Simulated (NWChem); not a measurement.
```csv
,SMILES,formula,geometry optimised at
A,NC=C=CC#N,C4H4N2,B3LYP/6-31G* (spherical d)
B,CC(=O)C(F)F,C3H4F2O,B3LYP/6-31G* (spherical d)
C,c1cncnc1,C4H4N2,B3LYP/6-31G* (spherical d)
D,C(F)(F)CC=O,C3H4F2O,B3LYP/6-31G* (spherical d)
```

Question: Rank by dipole moment, lowest first, as NWChem gives it at Hartree-Fock/def2-SVP. Flexible species stand in one conformer each, which need not be the lowest.

Answer: B (1.11 D), C (2.44 D), D (3.37 D), A (4.98 D)
